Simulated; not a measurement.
H5InO (SMILES O.[InH3]) moved off its minimum; all values from the program, cores frozen in correlated methods. Elements past Kr take the def2 small-core potentials, without spin–orbit coupling.
(charge 0, multiplicity 1)
```xyz
7

In    -0.44005     0.22013     0.00197
H     -0.89787     0.51062     1.55696
H      0.41502     1.49364    -1.06709
H     -0.93824    -1.26422    -0.80807
O      1.82911    -0.88079     0.36348
H      2.55134    -0.36990    -0.06318
H      1.80781    -1.81565     0.06576
```

Forces at HF/def2-TZVPP (eV/Å):

```tsv
atom	Fx	Fy	Fz
In1	1.147	0.120	-1.902
H2	-0.367	0.339	1.181
H3	-0.621	-0.714	0.682
H4	-0.058	0.191	0.016
O5	0.926	-0.536	-1.078
H6	-1.477	-1.545	0.722
H7	0.450	2.145	0.379
```

Problem. Give the forces (eV/Å), the total energy and the dipole at CCSD(T)/def2-TZVPPD.

Solution. 
```
atom      Fx      Fy      Fz
----  ------  ------  ------
In1    1.122   0.137  -1.891
H2    -0.397   0.346   1.357
H3    -0.497  -0.586   0.564
H4    -0.083   0.018  -0.057
O5     0.110  -0.035  -0.164
H6    -0.698  -1.021   0.199
H7     0.443   1.142  -0.009
```
Energy -267.3768 hartree, dipole 2.81 D.
